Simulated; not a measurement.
`C=CCB(Cl)Cl` + H₂ → `CB(Cl)Cl` + ethylene at 700 K and 1 bar (hydrogenolysis of a C–C bond).

Gas-phase electronic energies from the program, PBE0-D4/def2-TZVP geometries. CBS: MP2 limit from def2 TZ/QZ plus the TZ coupled-cluster correction, frozen cores. This one scheme is used for every species. Each species was taken in one conformer, which may not be the lowest.

| species | CCSD(T)/CBS energy (Eh) | H − E (kJ/mol) | S (J/(mol·K)) |
| --- | --- | --- | --- |
| `C=CCB(Cl)Cl` | -1061.58757 | 282.9 | 488.1 |
| H₂ | -1.17544 | 46.8 | 155.3 |
| `CB(Cl)Cl` | -984.30310 | 168.0 | 399.9 |
| `C=C` | -78.48111 | 168.9 | 268.4 |

H − E and S are ideal-gas, rigid-rotor, harmonic terms from PBE0-D4/def2-TZVP, for one conformer and one mirror image of each species. For small species the MP2-based limit differs from directly extrapolated CCSD(T) by up to some mEh (0.8 for H₂); such offsets cancel only in part. 1 Eh = 2625.50 kJ/mol, R = 8.31446 J/(mol·K).

**Question.** By hand: ΔE, ΔH, ΔS and ΔG.

**Answer.** ΔE = (-984.30310) + (-78.48111) − (-1061.58757) − (-1.17544) = -0.02120 Eh = -55.7 kJ/mol. Δ(H − E) = 168.0 + 168.9 − 282.9 − 46.8 = 7.2, so ΔH = -48.5 kJ/mol. ΔS = 399.9 + 268.4 − 488.1 − 155.3 = 24.9 J/(mol·K). ΔG = -48.5 − 700 × (24.9)/1000 = -65.9 kJ/mol.

**Question.** By hand: the equilibrium constant, and the temperature at which ΔG would vanish if ΔH and ΔS stayed fixed.

**Answer.** log₁₀ K = −ΔG/(RT ln 10) = 4.9. ΔH and −TΔS have one sign here, so there is no such temperature.

TΔS isn't small against ΔH here. A doubt of 5 kJ/mol in ΔE shifts log₁₀ K by 0.4 here. Other conformers and mirror images would add mixing entropy, several J/(mol·K) or more a flexible species. Modes under 60 cm⁻¹, often nearly free rotors, make the harmonic entropy too high. These are equilibria of isolated gas molecules and say nothing of rates. Largest T1 diagnostic: 0.011 (customary marks: 0.02 for closed shells, 0.045 for open ones).

Wall times of runs on species here (2 to 11 atoms): PBE0-D4/def2-TZVP relaxation (4 runs), 0.15 to 51 s each; PBE0-D4/def2-TZVP vibrational analysis (4 runs), 0.15 s to 3.2 min each. They ran on 2 to 4 threads of various AMD EPYC and Arm Neoverse processors (where recorded). Some hosts were shared, and the program was a development build.
